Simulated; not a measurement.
Reactions of C₂H₆OSi (`C=C(O)[SiH3]`).

Gas-phase electronic energies from the program, PBE0-D4/def2-TZVP geometries. CCSD(T)/CBS adds triple-zeta CCSD(T) − MP2 to the extrapolated MP2 energy (def2 sets, frozen cores). This one scheme is used for every species. DFT in def2-TZVPP. For Ga, Se outer-core shells are correlated without core-valence functions, which leaves a few kJ/mol of doubt a bond. Scalar relativity is left out up to krypton. Each species was taken in one conformer, which may not be the lowest. Close contacts that the SMILES don't draw, and that count in the energies: Ga···O 2.18 Å in `C=C(O)[Se][GaH2]`.

```csv
reaction,B2PLYP (kJ/mol)
`C=C(O)[SiH3]` + `C=S` → `C=C([SiH3])C=S` + H₂O,-63
`C=C(O)[SiH3]` + CH₃NH₂ → `C=C(O)NC` + SiH₄,-8
`C=C(O)[SiH3]` + `[GaH2][SeH]` → `C=C(O)[Se][GaH2]` + SiH₄,29
`C=C(O)[SiH3]` + `O[SiH3]` → `C=C([SiH3])[SiH2]O` + H₂O,-73
```

Problem. Give the CCSD(T)/CBS values in the same order. (Best estimate.)

Solution. The calculation gave: -72, -1, 26, -87 kJ/mol.

Largest T1 diagnostic: 0.016, for `C=S`.

Wall-clock times of runs on species here (3 to 13 atoms): PBE0-D4/def2-TZVPP single point (11 runs), 0.2 to 8.5 s each; PBE0-D4/def2-TZVP vibrational analysis (8 runs), 0.8 s to 3.7 min each. They ran on 2 to 4 threads of various AMD EPYC and Arm Neoverse processors (where recorded). Some hosts were shared, and the program was a development build.
